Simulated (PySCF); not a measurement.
Match the calculated data to a structure.

All candidates are C4H9F3Si2.

- NMR, other nuclei: isotropic shieldings of nuclei other than C and H, by class: 266 (3 F), 419 (2 Si) ppm [GIAO B97-2/pcSseg-1]
- Rotational structure: rotational constants A, B, C: 1.803, 0.945, 0.806 GHz [PBE0-D3(BJ)/def2-SVP]
- 13C NMR: chemical shifts (computed TMS as zero) by class: 132.5 (1 C), 43.3 (1 C), 11.7 (2 C) ppm [GIAO B97-2/pcSseg-1]
- 1H NMR: chemical shifts (computed TMS as zero) by class: 3.82 (2 H), 3.74 (2 H), 2.73 (1 H), 1.59 (2 H), 0.62 (2 H) ppm [GIAO B97-2/pcSseg-1]
- XPS: Si2p3/2 106.3 (×2), C1s 290.4 (×2), C1s 291.5, C1s 297.9, F1s 693.8 (×3), Si1s 1846.0 (×2) eV [ΔSCF SCAN, pcX-2 on the ionised atom, pcseg-1 elsewhere, spin-free X2C, 2p3/2 from a spin–orbit splitting computed afterwards within the 2p shell]
- Valence photoelectron: vertical ionisation energy: 9.58 eV [ΔSCF B3LYP/def2-SVPD]
- Polarisability: 103.5 au [B3LYP/def2-SVPD]
- Triplet: lowest triplet excitation (Tamm–Dancoff): 5.90 eV [TDA B3LYP/def2-SVPD]
- UV, strongest line: among the 10 lowest singlet transitions: S3/S4 at 7.09 eV (175 nm, f = 0.253 summed over these states) [TDDFT B3LYP/def2-SVPD]

The electronic properties come from PySCF, for the isolated species, density fitting. Levels stand in brackets. Geometry: PBE0-D3(BJ)/def2-SVP, one conformer, isolated molecule. NMR values are class means; diastereotopic atoms form classes of their own.

Question: Which candidate is it?
A. `FC(F)(F)C1C[SiH2][SiH2]C1`
B. `C=C[SiH2]C[SiH2]C(F)(F)F`
C. `C[SiH2]/C=C(/[SiH3])C(F)(F)F`

Answer: A. It is `FC(F)(F)C1C[SiH2][SiH2]C1`. Numbering: `[F:1][C:2]([F:3])([F:4])[CH:5]1[CH2:6][SiH2:7][SiH2:8][CH2:9]1`. Its formula, C4H9F3Si2, gives 1 degree of unsaturation: 1 ring and 0 π bonds in the structure found. 4 carbons fall into 3 classes; from least to most shielded: CF3 carbon [C2] (132.5 ppm), sp3 CH carbon [C5] (43.3 ppm), ring sp3 carbon bound to silicon [C6/C9] (11.7 ppm, 2 C). Hydrogen classes from least to most shielded: 2 H on 2 SiH2 silicons, Si7/Si8 (3.82 ppm), 2 H on 2 SiH2 silicons, Si7/Si8 (3.74 ppm), 1 H on an sp3 CH carbon, C5 (2.73 ppm), 2 H on 2 like atoms (sp3 carbon bound to silicon), C6/C9 (1.59 ppm), 2 H on 2 like atoms (sp3 carbon bound to silicon), C6/C9 (0.62 ppm). The other shieldings belong to: 266 ppm, fluorine of a CF3 group [F1/F3/F4]; 419 ppm, SiH2 silicon [Si7/Si8]. The core levels belong to: Si2p3/2 106.3 eV, SiH2 silicon [Si7/Si8]; C1s 290.4 eV, sp3 carbon bound to silicon [C6/C9]; C1s 291.5 eV, sp3 CH carbon [C5]; C1s 297.9 eV, CF3 carbon [C2]; F1s 693.8 eV, fluorine of a CF3 group [F1/F3/F4]; Si1s 1846.0 eV, SiH2 silicon [Si7/Si8]. One atom of each topological class was ionised and stands for its class. The first electron is taken from the HOMO, whose largest Löwdin shares are 0.30 on each of 2 atoms of one kind (SiH2 silicon) and 0.10 on each of 2 atoms of one kind (sp3 carbon bound to silicon). By its constants the optimised geometry is an asymmetric top.

The others, at the same levels:
- `C[SiH2]/C=C(/[SiH3])C(F)(F)F` fails: it has 4 carbon classes against 3; its computed 13C shifts are 160.6 (1 C), 152.3 (1 C), 128.8 (1 C), -5.1 (1 C) ppm, core binding energies are Si2p3/2 106.6, Si2p3/2 107.0, C1s 290.3, C1s 290.5, C1s 290.8, C1s 298.0, F1s 693.8 (×3), Si1s 1846.4, Si1s 1846.7 eV and 1H shifts are 7.36 (1 H), 4.23 (3 H), 4.23 (2 H), 0.38 (3 H) ppm.
- `C=C[SiH2]C[SiH2]C(F)(F)F` fails: it has 4 carbon classes against 3; its computed 13C shifts are 142.0 (1 C), 138.6 (1 C), 133.6 (1 C), -11.7 (1 C) ppm, core binding energies are Si2p3/2 106.6, Si2p3/2 107.2, C1s 290.2, C1s 290.2, C1s 290.6, C1s 297.2, F1s 693.5 (×3), Si1s 1846.4, Si1s 1846.9 eV and 1H shifts are 6.29 (1 H), 6.25 (1 H), 6.23 (1 H), 4.36 (2 H), 4.21 (2 H), 0.00 (2 H) ppm.

Each candidate is one conformer, not necessarily the lowest. Dipoles, sizes and rotational constants follow the conformer. The torsions of the flexible species, by atom-mapped SMILES:
- `[CH3:1][SiH2:2]/[CH:3]=[C:4](/[SiH3:5])[C:6]([F:7])([F:8])[F:9]`: C1–Si2–C3–C4 -84°, C3–C4–C6–F7 31°
- `[CH2:1]=[CH:2][SiH2:3][CH2:4][SiH2:5][C:6]([F:7])([F:8])[F:9]`: C1–C2–Si3–C4 -117°, C2–Si3–C4–Si5 -166°, Si3–C4–Si5–C6 -54°, C4–Si5–C6–F7 62°

The conformers of `FC(F)(F)C1C[SiH2][SiH2]C1` aren't listed.

Cost: 8 timed runs behind this (inputs of 18 atoms) needed 44 s to 5.4 min of wall time each (median 2.1 min), on one thread of various Arm Neoverse and Intel Xeon processors. For example: B97-2/pcSseg-1 NMR shielding (3 runs), 44 to 85 s each; PBE0-D3(BJ)/def2-SVP geometry optimisation, 2.3 min; TDDFT B3LYP/def2-SVPD, 2.8 min. Each time covers all that its run computed. The hosts were shared with other jobs, which can slow a run.
